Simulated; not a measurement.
Input:

Input:
```yaml
crystal:
  periodic: [false, false, false]
  atoms:
    - {symbol: O, position_ang: [1.14207638, -0.57711701, 0.03962065]}
    - {symbol: C, position_ang: [-0.16899708, 0.04002171, -0.00836365]}
    - {symbol: O, position_ang: [-0.13209157, 1.28601244, 0.06261514]}
    - {symbol: O, position_ang: [-1.09820330, -0.76284603, -0.11072653]}
    - {symbol: H, position_ang: [1.71973041, 0.19147453, 0.11810776]}
basis:
  gaussian:
    orbitals: 6-31G*
total_charge: -1
magnetization: {spin_polarized: false}
correlation: {method: ccsd_t, electrons: outside_noble_gas}
```

Q: Which total energy does the run end on?

A: -263.76132 Eh (CCSD(T)/6-31G*).
